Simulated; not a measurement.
Reactions of `C[SiH2][GeH2][CH3]`.

Computed with an electronic-structure code on PBE0-D4/def2-TZVP structures; ΔE is electronic, products minus reactants. CCSD(T)/CBS adds triple-zeta CCSD(T) − MP2 to the extrapolated MP2 energy (def2 sets, frozen cores). This one scheme is used for every species. Functionals use def2-TZVPP. def2 core potentials past Kr. For Ge, Te outer-core shells are correlated without core-valence functions, which leaves a few kJ/mol of doubt a bond. Scalar relativity is left out up to krypton. Each species was taken in one conformer, which may not be the lowest.

```csv
reaction,r2SCAN-D4 (eV),PBE-D4 (eV),CCSD(T)/CBS(def2) (eV)
`C[SiH2][GeH2][CH3]` + `C[SiH2]O` → `C[SiH2][O][GeH2][CH3]` + `C[SiH3]`,-0.30,-0.16,-0.33
`C[SiH2][GeH2][CH3]` + CH₃OH → `C[O][GeH2][CH3]` + `C[SiH3]`,-0.17,-0.04,-0.18
`C[SiH2][GeH2][CH3]` + H₂Te → `[CH3][GeH2][TeH]` + `C[SiH3]`,-0.56,-0.51,-0.60
`C[SiH2][GeH2][CH3]` + `N[SiH](O)O` → `C[SiH2]N[SiH](O)O` + `[CH3][GeH3]`,-0.43,-0.31,-0.47
```

Largest T1 diagnostic: 0.011, for `C[SiH2]N[SiH](O)O`.

Wall times of runs on species here: PBE0-D4/def2-TZVP vibrational analysis (8 runs), 1.5 s to 2.1 min each. They ran on 2 to 4 threads of various AMD EPYC, Arm Neoverse and Intel Xeon processors (where recorded). Some shared hosts; development build.
